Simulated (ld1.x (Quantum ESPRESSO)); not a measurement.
# PBE PAW dataset for Sm, scalar-relativistic all-electron reference.

Input for ld1.x (Quantum ESPRESSO) 7.5:

```
&input
   title='Sm', zed=62., rel=1, dft='PBE', iswitch=3,
   config='[Xe] 4f6 5d0 6s1 6p0',
   nld=3, rlderiv=3.95, eminld=-6.0, emaxld=5.0, deld=0.02
 /
 &inputp
   pseudotype=3, lpaw=.true., tm=.true., lloc=-1, rcloc=2.10,
   nlcc=.true., new_core_ps=.true., rcore=1.30,
   which_augfun='BESSEL', rmatch_augfun=2.15,
   file_pseudopw='Sm.UPF', file_wfcaegen='ae.wfc', file_wfcncgen='nc.wfc', file_beta='beta', file_chi='chi', file_wfcusgen='us.wfc'
 /
6
5S  1  0   2.00   0.00  2.30  2.45  0.0
6S  2  0   1.00   0.00  2.30  2.45  0.0
5P  2  1   6.00   0.00  2.15  2.40  0.0
6P  3  1   0.00   0.00  2.15  2.40  0.0
5D  3  2   0.00   0.00  3.15  3.65  0.0
5D  3  2   0.00   2.15  3.15  3.65  0.0
 &test
   configts(1)='5s2 5p6 5d0 6s1 6p0'
 /
```

Command:

```bash
ld1.x < Sm.in > Sm.out
```

Output (shortened: banner, matrices, multipoles, cross overlaps and the repeated all-electron block are left out):

```
Program LD1 v.7.5
     --------------------------- All-electron run ----------------------------

     Sm
     scalar relativistic calculation

     atomic number is 62.00
     dft =PBE   lsd =0 sic =0 latt =0  beta=0.20 tr2=1.0E-14
     Exchange-correlation= PBE
                           (   1   4   3   4   0   0   0)
     mesh =1259 r(mesh) =  99.27220 a.u. xmin = -7.00 dx = 0.01250
     1 Ry =  13.60569312 eV, c = 137.03599908

     n l     nl                  e(Ry)          e(Ha)          e(eV)
     1 0     1S 1( 2.00)     -3431.3852     -1715.6926    -46686.3737
     2 0     2S 1( 2.00)      -561.0929      -280.5465     -7634.0580
     2 1     2P 1( 6.00)      -500.5319      -250.2660     -6810.0836
     3 0     3S 1( 2.00)      -123.2803       -61.6401     -1677.3138
     3 1     3P 1( 6.00)      -104.3515       -52.1758     -1419.7750
     4 0     4S 1( 2.00)       -24.8540       -12.4270      -338.1565
     4 1     4P 1( 6.00)       -18.6353        -9.3176      -253.5457
     3 2     3D 1(10.00)       -78.7395       -39.3697     -1071.3051
     5 0     5S 1( 2.00)        -3.6329        -1.8165       -49.4284
     5 1     5P 1( 6.00)        -2.1590        -1.0795       -29.3746
     4 2     4D 1(10.00)        -9.9138        -4.9569      -134.8838
     4 3     4F 1( 6.00)        -0.6295        -0.3148        -8.5649
     5 2     5D 1( 0.00)        -0.5293        -0.2646        -7.2013
     6 0     6S 1( 1.00)        -0.6188        -0.3094        -8.4193
     6 1     6P 1( 0.00)        -0.3901        -0.1951        -5.3077

     final scf error:  4.3E-15 reached in  31 iterations

     Etot =  -20853.995804 Ry,  -10426.997902 Ha, -283733.067303 eV

     Ekin =   22293.358207 Ry,   11146.679103 Ha,  303316.590441 eV
     Encl =  -50741.880912 Ry,  -25370.940456 Ha, -690378.460168 eV
     Eh   =    8064.758624 Ry,    4032.379312 Ha,  109726.630955 eV
     Exc  =    -470.231724 Ry,    -235.115862 Ha,   -6397.828531 eV

     normalization and overlap integrals

     s(1S/1S) =  1.000000  <r> =   0.0227  <r2> =    0.0007  r(max) =   0.0144
     s(2S/2S) =  1.000000  <r> =   0.0970  <r2> =    0.0111  r(max) =   0.0819
     s(2P/2P) =  1.000000  <r> =   0.0855  <r2> =    0.0089  r(max) =   0.0662
     s(3S/3S) =  1.000000  <r> =   0.2549  <r2> =    0.0742  r(max) =   0.2341
     s(3P/3P) =  1.000000  <r> =   0.2533  <r2> =    0.0743  r(max) =   0.2283
     s(4S/4S) =  1.000000  <r> =   0.5791  <r2> =    0.3785  r(max) =   0.5408
     s(4P/4P) =  1.000000  <r> =   0.6132  <r2> =    0.4277  r(max) =   0.5615
     s(3D/3D) =  1.000000  <r> =   0.2310  <r2> =    0.0627  r(max) =   0.1869
     s(5S/5S) =  1.000000  <r> =   1.4096  <r2> =    2.2359  r(max) =   1.2654
     s(5P/5P) =  1.000000  <r> =   1.6565  <r2> =    3.1192  r(max) =   1.4339
     s(4D/4D) =  1.000000  <r> =   0.6707  <r2> =    0.5222  r(max) =   0.5903
     s(4F/4F) =  1.000000  <r> =   1.0065  <r2> =    1.4007  r(max) =   0.6129
     s(5D/5D) =  1.000000  <r> =   2.8305  <r2> =    9.6012  r(max) =   2.0862
     s(6S/6S) =  1.000000  <r> =   3.9103  <r2> =   17.1855  r(max) =   3.4396
     s(6P/6P) =  1.000000  <r> =   4.9974  <r2> =   28.0689  r(max) =   4.3617

     ------------------------ End of All-electron run ------------------------

     --------------------- Generating PAW atomic setup --------------------

      Generating local potential from pseudized AE potential:
      Matching radius rcloc =   2.1000

      Local pseudo, rcloc= 2.112 Estimated cut-off energy=     5.44 Ry

      Computing core charge for nlcc:

       r > 1.31 : true rho core
      Core charge pseudized with two Bessel functions
      Integrated core pseudo-charge :  12.58
      Wfc-us  5S rcutus= 2.454  Estimated cut-off energy=     9.35 Ry
      Wfc-us  6S rcutus= 2.454  Estimated cut-off energy=    19.06 Ry
      Wfc-us  5P rcutus= 2.394  Estimated cut-off energy=    14.66 Ry
      Wfc-us  6P rcutus= 2.394  Estimated cut-off energy=    26.38 Ry
      Wfc-us  5D rcutus= 3.661  Estimated cut-off energy=     8.69 Ry
      Wfc-us  5D rcutus= 3.661  Estimated cut-off energy=    10.14 Ry

     Required augmentation: BESSEL   radius:    2.150000
     Suggested rho cutoff for augmentation:  21.16 Ry

     Estimated PAW energy = -517.870390 Ryd

     ------------------- End of pseudopotential generation -------------------

     Computing logarithmic derivative in   3.97147
     Computing logarithmic derivative in   3.97147
     Computing the partial wave expansion
     R is outside the sphere for l=    0 j= 0.00
     R is outside the sphere for l=    0 j= 0.00
     R is outside the sphere for l=    1 j= 0.00
     R is outside the sphere for l=    1 j= 0.00
     R is outside the sphere for l=    2 j= 0.00
     R is outside the sphere for l=    2 j= 0.00

     ---------------------- Testing the pseudopotential ----------------------

     Sm
     scalar relativistic calculation

     atomic number is 62.00   valence charge is 10.00
     dft = SLA  PW   PBX  PBC   lsd =0 sic =0 latt =0  beta=0.20 tr2=1.0E-14
     mesh =1259 r(mesh) =  99.27220 xmin = -7.00 dx = 0.01250

     n l     nl             e AE (Ry)        e PS (Ry)    De AE-PS (Ry)
     1 0     5S   1( 2.00)       -3.63292       -3.63290       -0.00003
     2 1     5P   1( 6.00)       -2.15899       -2.15897       -0.00002
     3 2     5D   1( 0.00)       -0.52929       -0.52928       -0.00001
     2 0     6S   1( 1.00)       -0.61881       -0.61880       -0.00001
     3 1     6P   1( 0.00)       -0.39011       -0.39010       -0.00001

     eps = 2.6E-16  iter =  6

     Etot =  -20853.995804 Ry,  -10426.997902 Ha, -283733.067303 eV
     Etotps =  -517.870392 Ry,    -258.935196 Ha,   -7045.985625 eV

     Ekin =     119.325384 Ry,      59.662692 Ha,    1623.504551 eV
     Encl =    -207.959986 Ry,    -103.979993 Ha,   -2829.439747 eV
     Ehrt =      40.996011 Ry,      20.498006 Ha,     557.779148 eV
     Ecxc =    -470.231801 Ry,    -235.115900 Ha,   -6397.829578 eV
     (Ecc =     -23.712703 Ry,     -11.856351 Ha,    -322.627755 eV)

     ---------------------- End of pseudopotential test ----------------------
```

The ghost test of this file was not conclusive. Its overlap operator is not positive definite in a basis up to 400 Ry (lowest eigenvalue p -0.01), so the file is unfit for use: the generalised eigenproblem breaks down once the basis is large enough, and its test numbers describe a broken file.

Generation and configuration tests took about 2.7 s on one core of a shared server CPU.
